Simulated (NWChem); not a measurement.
```
                   SMILES    formula  geometry optimised at
-  ----------------------  ---------  ---------------------
A          F[B](Cl)[GeH3]   BGeH3ClF          PBE0/def2-SVP
B       [SiH3][O][Be][Br]  BeSiH3OBr    PBE-D3(BJ)/def2-SVP
C      [NH2][Ti](=[O])[F]    TiNH2OF    PBE-D3(BJ)/def2-SVP
D  [F][Sn]([F])([Cl])[Cl]    SnCl2F2    PBE-D3(BJ)/def2-SVP
```

Rank by dipole moment, lowest first, as NWChem gives it at M06/def2-SVP; def2 core potentials past Kr. Flexible species stand in one conformer each, which need not be the lowest.

A (0.57 D), B (1.31 D), D (1.62 D), C (3.65 D)
